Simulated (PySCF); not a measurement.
**Finite-field polarisability of Kr⁺ (krypton, charge +1)**

[Ar] 3d10 4s2 4p5, 2P determinant. All numbers are calculated (PySCF 2.14, scalar relativity through the core potential, in aug-cc-pwCVDZ-PP with ECP10MDF (6s5p4d1f, 48 functions)). Frozen: 3s2 3p6 3d10. Energy changes in a uniform field (μhartree):

```
axis  F (au)        HF       MP2      CCSD   CCSD(T)
   x  0.0045  -101.516  -100.829  -101.024  -101.193
   x   0.009  -406.083  -403.338  -404.123  -404.799
   y  0.0043   -98.444   -98.713   -99.166   -99.378
   y  0.0086  -393.823  -394.905  -396.716  -397.564
```

By symmetry the remaining axis equals y.

(1) Derive α along x at CCSD(T) from the two fields.

(2) And the mean polarisability at each level?

A double-zeta set is small for polarisabilities.

Results:

(1) With ΔE = −αF²/2 − γF⁴/24, α = −(16 ΔE(F) − ΔE(2F))/(6F²) = 9.994 bohr³.

(2) The components xx, yy, zz at CCSD(T) are 9.994, 10.75, 10.75, the third axis being equal by symmetry to one of the two computed. Means: HF 10.44, MP2 10.44, CCSD 10.48, CCSD(T) 10.50 bohr³.
